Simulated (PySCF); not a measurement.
Cost against size for one kind of job: TDDFT B3LYP/def2-SVPD, vertical, gas phase, core orbitals frozen in the response (PySCF); work: 8 singlets by full TDDFT, 3 Tamm–Dancoff triplets, polarisability. Hardware: one thread of an Arm Neoverse N1, shared host. Other jobs ran on the host; a repeat could differ by tens of per cent or more. Peak memory is the resident size of the whole Python process, interpreter and libraries included.

```csv
species (SMILES),atoms,electrons,basis functions,SCF cycles,wall time,peak memory
CO[Si](Cl)(C=O)OC,15,80,236,15,?,?
CO[Si@@H](Cl)OCC=O,15,80,236,15,91 s,0.94 GiB
Cl[Si@H]1OCCOCO1,15,80,236,13,97 s,0.93 GiB
COC(=O)OC[SiH2]Cl,15,80,236,13,?,?
C[Si]1(Cl)OCOCO1,15,80,236,13,?,?
```

Task: Estimate the withheld figures.

Result: `CO[Si](Cl)(C=O)OC`: 89 s, 0.93 GiB; `COC(=O)OC[SiH2]Cl`: 93 s, 0.93 GiB; `C[Si]1(Cl)OCOCO1`: 95 s, 0.94 GiB.
